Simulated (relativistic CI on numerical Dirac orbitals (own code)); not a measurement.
What each ingredient does to the levels of Ts⁸⁶⁺

Base calculation: Dirac-Coulomb-Breit CI, separate exchange-only KLI orbitals for each configuration, model QED, unscaled Slater integrals.

Configuration list (outside the closed core [Ar] 3d10): 4s²4p, 4s²4d, 4s4p², 4s²4f, 4p³, 4s4p4d, 4s4p4f, 4p4d², 4s4d², 4p4f², 4p²4d, 4s4d4f, 4p²4f, 4s²5s, 4s4f², 4s²5p. Levels of other configurations are missing.

Variants: (1) valence Slater integrals scaled by 0.9. Shifts of the energy above 4s²4p ²P°1/2, in eV, for the lowest level and the first level of each name with at least 55 % of one term (blank where a level changes its place among those of its configuration and J or its character, or is not in the variant):

| Level | Base | Δ(1) |
| --- | --- | --- |
| 4s²4p ²P°1/2 | 0.00 | 0.00 |
| 4s²4p ²P°3/2 | 1261.64 | +0.35 |
| 4s4p² ⁴P3/2 | 1453.84 | +2.47 |
| 4s4p² ²D5/2 | 1471.67 | +0.75 |
| 4s4p² ²P1/2 | 1496.32 | -1.79 |
| 4s²4d ²D3/2 | 1591.21 | -0.61 |
| 4s4p4d ⁴F°3/2 | 1765.40 | +2.96 |
| 4s²4d ²D5/2 | 1801.57 | +0.09 |
| 4s²4f ²F°5/2 | 2126.50 | +0.11 |
| 4s²4f ²F°7/2 | 2196.59 | -0.08 |
| 4s4p4f ⁴G5/2 | 2316.69 | +1.84 |
| 4s4p² ⁴P5/2 | 2724.58 | +1.50 |
| 4s4p² ²S1/2 | 2756.52 | -1.50 |
| 4s4p² ²P3/2 | 2761.84 | -2.12 |
| 4p³ ²D°5/2 | 2967.36 | +1.52 |
| 4p³ ²P°1/2 | 2983.41 | -0.13 |
| 4s4p4d ⁴P°1/2 | 3045.36 | +1.13 |
| 4s4p4d ²D°3/2 | 3077.24 | -1.89 |
| 4s4p4d ²P°1/2 | 3087.16 | -3.20 |
| 4s4p4d ⁴F°9/2 | 3237.34 | +3.21 |
| 4p²4d ⁴D1/2 | 3265.52 | +1.88 |
| 4p²4d ²G7/2 | 3272.70 | +1.18 |

At this charge energies of transitions that change n are usually good to better than 1 %, and those within a shell (Δn = 0) to a few per cent.

Ionisation energy from the two ground configurations alone: base 8893.56 eV.

LS names give the leading component of a level, which can be under half, so a name can repeat, a term be missing and a line seem to break the LS rules.

Time and hardware: of two timed runs behind this, the shorter took 1.7 s of wall time and the longer 1.8 s, on one thread (processor not recorded).
